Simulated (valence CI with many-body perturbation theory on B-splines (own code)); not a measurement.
Which ion has this spectrum?

A relativistic CI+MBPT calculation for an atom or ion with 39 electrons gives these levels (eV):

```tsv
J	Parity	E	g
3/2	even	0.00	0.76
5/2	even	76.46	1.06
3/2	even	79.59	1.15
9/2	even	82.51	1.02
7/2	even	82.80	1.03
1/2	even	82.88	1.77
5/2	even	96.89	1.20
7/2	even	157.95	1.14
9/2	even	161.15	1.13
3/2	even	163.54	1.09
1/2	even	165.36	1.55
5/2	even	165.46	1.33
11/2	even	166.60	1.08
7/2	even	171.39	1.07
```

The energies are calculated, and their last digits are not significant.

Which is it?
A. Cf59+
B. Es60+
C. Fm61+
D. Cm57+

A. Cf59+, ground level (4d3/2^3) J=3/2.

Run time: the run behind this took 41 s of wall time on one thread of Intel Xeon 6975P-C (Granite Rapids). The host was shared with other jobs.
